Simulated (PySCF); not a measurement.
Intended: CH5InO (SMILES [CH3][InH][OH]), singlet, geometry from GFN2-xTB (such geometries of metal compounds can be far from the true shape) (all electrons, no relativity), CASSCF(8,9)/STO-3G (PySCF).

Input for PySCF:
```python
from pyscf import gto, scf, mcscf
import numpy

mol = gto.M(
    atom='''
In   -0.210068   -0.164095   -0.133819
H    -1.375065   -1.279275   -0.774975
C     0.406800    1.911988   -0.534761
H     0.857599    1.995756   -1.519972
H     1.143409    2.106356    0.241041
H    -0.432129    2.597317   -0.451358
O     0.862691   -0.884386    1.327399
H     0.757187   -1.776317    1.651779
''',
    basis='sto-3g',
    charge=0,
    spin=0,
    verbose=4,
)

mf = scf.RHF(mol)
mf.kernel()
mc = mcscf.CASSCF(mf, 9, 8)
mc.fix_spin_(ss=0.0)
mc.max_cycle_macro = 1
mc.kernel()
occ = numpy.linalg.eigvalsh(mc.fcisolver.make_rdm1(mc.ci, mc.ncas, mc.nelecas))[::-1]
ss = mc.fcisolver.spin_square(mc.ci, mc.ncas, mc.nelecas)[0]
print('natural occupations', occ.round(4), ' <S^2>', round(ss, 4))
```

What the program printed (banner, timings and long lists left out):

```
max_cycle_micro = 4
conv_tol = 1e-07
conv_tol_grad = None
orbital rotation max_stepsize = 0.02
orbital rotation threshold for CI restart = 0.01
augmented hessian ah_max_cycle = 30
augmented hessian ah_conv_tol = 1e-12
augmented hessian ah_linear dependence = 1e-14
augmented hessian ah_level shift = 1e-08
augmented hessian ah_start_tol = 2.5
augmented hessian ah_start_cycle = 3
augmented hessian ah_grad_trust_region = 3
kf_trust_region = 3
kf_interval = 4
ci_response_space = 4
ci_grad_trust_region = 3
with_dep4 0
natorb = False
canonicalization = True
sorting_mo_energy = False
ao2mo_level = 2
internal_rotation = False
******** <class 'pyscf.fci.addons.SpinPenaltyFCISolver'> ********
max. cycles = 50
conv_tol = 1e-08
davidson only = True
linear dependence = 1e-12
level shift = 0.001
max iter space = 12
nroots = 1
pspace_size = 400
spin = None
CASCI E = -5797.06701242806  S^2 = 0.0000000
Set conv_tol_grad to 0.000316228
macro iter   1 ( 21 JK    4 micro), CASSCF E = -5797.07837934569  dE = -1.13669176e-02  S^2 = 0.0000000
               |grad[o]|=0.0414  |grad[c]|=0.0244  |ddm|=0.0235  |maxRot[o]|=0.139
1-step CASSCF not converged,   1 macro ( 21 JK   4 micro) steps
CASSCF canonicalization
Density matrix diagonal elements [1.98005454e+00 1.96723494e+00 1.96511270e+00 1.96462006e+00
 3.67193305e-02 4.32531711e-02 2.56236130e-02 1.68997561e-02
 4.81894852e-04]
CASSCF energy = -5797.07837934569
CASCI E = -5797.07837934569  E(CI) = -12.0745035123991  S^2 = 0.0000000
natural occupations [1.9831e+00 1.9726e+00 1.9678e+00 1.9621e+00 4.4900e-02 2.9200e-02
 2.4800e-02 1.5000e-02 4.0000e-04]  <S^2> 0.0
```

Find the mistake and give the fix.

max_cycle_macro is too small. The run doesn't converge: `1-step CASSCF not converged,   1 macro ( 21 JK   4 micro) steps`. Mend: leave the default.
```diff
 mc.fix_spin_(ss=0.0)
-mc.max_cycle_macro = 1
 mc.kernel()
```
The mended run converges to -5797.08875 Eh.
